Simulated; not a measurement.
System: C2H3, charge 1, multiplicity 1. It need not be the lowest isomer of its formula. 
Structure (B3LYP-D3(BJ)/def2-TZVP minimum search):
SMILES: [CH][CH+].[H]
```xyz
5

C     -0.6093    -0.0715    -0.0082
C      0.6086    -0.0774     0.0055
H     -1.6878    -0.0752    -0.0204
H      1.6870    -0.0915     0.0174
H      0.0049     1.0601     0.0193
```
Charge +1, spin multiplicity 1.

Basis-set convergence of Hartree-Fock and CCSD correlation energies (hartree) with the program. Cores are frozen in the correlated levels unless marked. No spin-orbit coupling. No relativistic terms.

| basis | functions | E(HF) | E(corr, CCSD) |
|---|---|---|---|
| def2-SVP | 43 | -77.02053 | -0.27025 |
| def2-TZVPP | 104 | -77.11261 | -0.31412 |
| def2-QZVPP | 204 | -77.11627 | -0.32935 |

Extrapolating the two largest sets (X = 3 and 4) as X^-3: E(corr) = (64·(-0.32935) - 27·(-0.31412))/37 = -0.3405 Eh, an estimate of the basis-set limit. The largest set recovers 96.7 % of it, the smallest 79.4 %.
